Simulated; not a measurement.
Reaction (ligand exchange at the Si–C bond): `O[SiH2]C[SiH](O)O` + NH₃ → `N[SiH](O)O` + `C[SiH2]O`

Gas-phase electronic energies from the program, PBE0-D4/def2-TZVP geometries. CCSD(T)/CBS is the MP2 limit (def2-TZVPP, def2-QZVPP) plus CCSD(T) − MP2 in def2-TZVPP, frozen cores. This one scheme is used for every species. DFT in def2-TZVPP. One conformer a species, not always the lowest.

`O[SiH2]C[SiH](O)O`:

```xyz
14

O    -1.495   -0.980   -1.075
Si   -0.177   -1.686   -0.339
C     1.038   -0.315   -0.069
Si    0.337    1.220    0.736
O     0.976    2.469   -0.124
O    -1.301    1.223    0.735
H    -2.184   -1.558   -1.405
H     0.357   -2.761   -1.222
H    -0.583   -2.313    0.949
H     1.457   -0.018   -1.037
H     1.868   -0.692    0.537
H     0.720    1.341    2.164
H     0.701    3.353    0.125
H    -1.715    0.716    0.024
```

NH₃:

Cartesian coordinates in Å:
```
N 0.085 0.246 0.108
H -0.580 0.376 -0.644
H 0.860 -0.286 -0.269
H -0.364 -0.336 0.804
```

`N[SiH](O)O`:

Cartesian coordinates in Å:
```
N 0.019 1.232 -0.251
Si -0.115 -0.476 -0.294
O -1.303 -0.894 0.755
O 1.374 -1.085 0.023
H 0.781 1.685 -0.731
H -0.814 1.799 -0.292
H -0.508 -1.115 -1.564
H -1.300 -0.463 1.611
H 1.864 -0.684 0.744
```

`C[SiH2]O`:

Cartesian coordinates in Å:
```
C 1.007 -0.543 0.258
Si -0.443 0.614 0.084
O -1.383 0.260 -1.227
H 1.628 -0.246 1.109
H 1.630 -0.527 -0.639
H 0.680 -1.572 0.430
H 0.023 2.004 -0.144
H -1.254 0.564 1.335
H -1.888 -0.554 -1.206
```

```tsv
level	ΔE (kJ/mol)
r2SCAN-D4	-45.6
B2PLYP	-52.9
MP2/def2-TZVPP	-46.1
MP2/def2-QZVPP	-46.8
```

Task: What does CCSD(T)/CBS give? (Estimate.)

Result: The calculation gave: -46.3 kJ/mol. The listed levels differ from it by 0.7, -6.6, 0.2, -0.5 kJ/mol.

Largest T1 diagnostic among the species: 0.011.

In def2-TZVPP, CCSD(T) changes the Hartree–Fock value by +22.3 kJ/mol (the triples alone add +3.5 kJ/mol) and MP2 changes it by +22.0 kJ/mol. The D4 term adds +10.4 kJ/mol with B3LYP and +6.0 kJ/mol with PBE0; it sums over pairs of atoms, weighted by their polarisabilities, and B3LYP, whose exchange is more repulsive, gets the larger term.

B3LYP here is the variant with VWN-RPA as its local correlation; programs differ in this.

CCSD(T)/CBS has its own doubt, a few kJ/mol and more with outer-core shells, so smaller differences from it don't rank the levels.

Wall-clock times of runs on species here (4 to 14 atoms): PBE0-D4/def2-TZVPP single point (4 runs), 0.46 to 2.6 s each on 2 threads, plus one NVIDIA H100 GPU for one of the runs; MP2/def2-QZVPP single point, 4.8 s on one NVIDIA H100 GPU, with 2 threads; CCSD(T)/def2-QZVPP single point (3 runs), 10 to 16 s each on 2 threads, plus one NVIDIA H100 GPU for 2 of the runs; PBE0-D4/def2-TZVP vibrational analysis (3 runs), 7.5 s to 2.1 min each on 2 threads. The processor was AMD EPYC 7R13 (where recorded). Some hosts and some GPUs were shared, and the program was a development build.
